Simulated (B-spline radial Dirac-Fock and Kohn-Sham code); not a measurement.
# Cm⁺: non-radiative channels of the 4p1/2 vacancy

System: Cm⁺, 1s2 2s2 2p6 3s2 3p6 3d10 4s2 4p6 4d10 4f14 5s2 5p6 5d10 5f7 6s2 6p6 7s2.

Input of the calculation (task.json; shells as n, l, electrons):

```json
{"items": [{
  "Z": 96,
  "q": 1,
  "cfg": [[1, 0, 2], [2, 0, 2], [2, 1, 6], [3, 0, 2], [3, 1, 6], [3, 2, 10], [4, 0, 2], [4, 1, 6], [4, 2, 10], [4, 3, 14], [5, 0, 2], [5, 1, 6], [5, 2, 10], [5, 3, 7], [6, 0, 2], [6, 1, 6], [7, 0, 2]],
  "A": 247,
  "rrms": 5.8153,
  "do": ["binding", "quiet", "decay"],
  "holes": ["K", "L1", "L2", "L3", "M1", "M2", "M3", "M4", "M5", "N1", "N2", "N3", "N4", "N5", "N6", "N7"]
}]}
```

Run with: `python xray_run.py task.json out`

These are calculated numbers from a radial atomic solver; the model is independent-particle rates on relativistic LDA orbitals of the hole state (multipoles up to L = 3, Coulomb Auger matrix elements, transition energies from Dirac-Fock). Kinetic energies are configuration averages from the vacuum level; the two-hole energies are estimated from single-hole states.

| transition | kinetic energy (eV) | width (meV) | share (%) |
| --- | --- | --- | --- |
| N2-N4N6 | 44.16 | 740 | 5.9 |
| N2-N4N7 | 54.60 | 2190 | 17.5 |
| N2-N5N6 | 94.74 | 826 | 6.6 |
| N2-N4O1 | 153.0 | 738 | 5.9 |
| N2-N4O2 | 229.1 | 606 | 4.9 |
| N2-N5O2 | 282.2 | 497 | 4.0 |
| N2-N4O3 | 303.1 | 695 | 5.6 |
| N2-N4O5 | 428.7 | 529 | 4.2 |
| N2-N6O2 | 664.9 | 416 | 3.3 |
| N2-N7O2 | 678.6 | 634 | 5.1 |

Coster-Kronig rates are the weakest part of this model and often come out 1.5 to 2.5 times too large. Super-Coster-Kronig decay this fast strains the one-particle picture, and such widths tend to come out too large. The listed channels hold 63 % of the non-radiative rate. Summed by principal shells, of 12.5 eV in all: NNO 55.4 %, NNN 34.0 %, NNP 5.9 %, NOO 3.7 %, NOP 0.6 %, NNQ 0.3 %.
